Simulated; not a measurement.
Cartesian coordinates in Å:
```
C -0.114 -0.943 1.235
W -0.370 0.681 -0.090
N 0.622 0.276 -1.692
O -2.041 0.737 -0.388
S 0.376 2.404 0.935
H -0.684 -0.769 2.151
H -0.478 -1.861 0.764
H 0.940 -1.062 1.495
H 1.558 0.613 -1.873
H 0.192 -0.076 -2.536
```

Total charge 0; spin multiplicity 1. W: def2 effective core potential.

**Question.** List the r2SCAN/def2-TZVPP orbital energies in eV. (Estimate.)

**Answer.** The program gave: Occupied: -2408.48, -516.14, -386.26, -273.02, -212.93, -156.95, -156.91, -156.87, -80.89, -44.84, -44.42, -44.24, -24.02, -22.93, -18.10, -17.07, -13.68, -11.74, -10.81, -10.67, -9.76, -9.45, -9.20, -8.60, -8.26, -7.49, -7.01, -6.45. Lowest empty: -2.76, -2.50, -1.16, -0.73, -0.37, -0.03, 1.52, 2.25.
